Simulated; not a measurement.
Dy3+, 63 electrons, occupied as [Xe] 4f9. Method: scalar-relativistic Kohn-Sham, HCTH/407, spin-polarised, spherical densities, point nucleus; open shells are filled with parallel spins first (spin-orbit coupling, left out, can overturn this in heavy ions); computed with a radial shooting solver on a logarithmic mesh with Libxc functionals.

Local quantities along the radius. ELF = 1/(1 + alpha^2) is the electron localisation function; alpha = (tau - tau_W)/tau_unif compares the Pauli kinetic energy density with that of the uniform gas (summed over spins); r v_xc is r times the local exchange-correlation potential of spin up (hartree bohr); -r V(r) is the screened charge that the Kohn-Sham potential of spin up presents (atomic units). tau is taken from the large components.

r (bohr)     ELF    alpha    r v_xc  -r V(r)
0.000759   0.999  0.02351  -0.05855    65.72
0.0008766  0.999  0.02360  -0.06299    65.67
0.001012   0.999  0.02383  -0.06994    65.62
0.001169   0.999  0.02421  -0.07906    65.56
0.001361   0.999  0.02480  -0.09079    65.48
0.001572   0.999  0.02557   -0.1038    65.40
0.001815   0.999  0.02659   -0.1185    65.31
0.002096   0.999  0.02793   -0.1351    65.20
0.002421   0.999  0.02964   -0.1535    65.08
0.002796   0.999  0.03184   -0.1738    64.93
0.003229   0.999  0.03467   -0.1961    64.77
0.003759   0.999  0.03855   -0.2219    64.56
0.004342   0.998  0.04336   -0.2483    64.34
0.005014   0.998  0.04972   -0.2766    64.09
0.005791   0.997  0.05824   -0.3066    63.80
0.006688   0.995  0.06987   -0.3380    63.47
0.007723   0.993  0.08609   -0.3703    63.09
0.00892    0.988   0.1092   -0.4027    62.66
0.01038    0.979   0.1455   -0.4361    62.15
0.01199    0.962   0.1975   -0.4657    61.60
0.01385    0.929   0.2771   -0.4914    60.97
0.01599    0.862   0.3997   -0.5116    60.27
0.01847    0.745   0.5847   -0.5246    59.48
0.02133    0.584   0.8437   -0.5311    58.60
0.02464    0.432    1.147   -0.5381    57.61
0.02868    0.340    1.393   -0.5638    56.47
0.03312    0.335    1.409   -0.6143    55.29
0.03825    0.407    1.206   -0.6775    54.00
0.04418    0.534   0.9334   -0.7428    52.57
0.05102    0.659   0.7198   -0.8092    51.01
0.05892    0.731   0.6061   -0.8735    49.32
0.06805    0.738   0.5952   -0.9252    47.49
0.07922    0.664   0.7108   -0.9552    45.42
0.09149    0.517   0.9660   -0.9587    43.31
0.1057     0.376    1.288   -0.9618    41.09
0.122      0.345    1.378    -1.008    38.77
0.1409     0.446    1.115    -1.093    36.38
0.1628     0.611   0.7977    -1.180    33.91
0.188      0.721   0.6218    -1.261    31.39
0.2188     0.728   0.6118    -1.297    28.73
0.2527     0.593   0.8282    -1.257    26.20
0.2919     0.340    1.392    -1.166    23.65
0.3371     0.233    1.812    -1.151    21.16
0.3893     0.367    1.312    -1.274    18.79
0.4496     0.609   0.8008    -1.404    16.46
0.5192     0.718   0.6265    -1.500    14.24
0.6044     0.696   0.6607    -1.520    12.11
0.698      0.576   0.8576    -1.451    10.32
0.8061     0.413    1.193    -1.348    8.796
0.931      0.328    1.431    -1.266    7.525
1.075      0.379    1.279    -1.235    6.503
1.242      0.519   0.9635    -1.223    5.689
1.434      0.627   0.7721    -1.180    5.043
1.669      0.641   0.7484    -1.095    4.531
1.928      0.554   0.8967   -0.9016    4.101
2.227      0.374    1.294   -0.6024    3.681
2.572      0.172    2.192   -0.5864    3.613
2.97       0.050    4.368   -0.6802    3.687
3.43       0.009    10.63   -0.4600    3.462
3.961      0.001    32.71   -0.1673    3.167
4.611      0.000    140.8  -0.01627    3.016
5.325      0.000    729.4   0.01992    2.980

On this mesh the ELF has minima near r = 0.033, 0.12, 0.34, 0.93 bohr, which separate the shells, and maxima near 0.068 (0.74), 0.22 (0.73), 0.52 (0.72), 1.7 (0.64).

Run time: the calculation behind this took 0.3 s (wall time) on one thread of Arm Neoverse V2. The host was shared, so the time is rough.
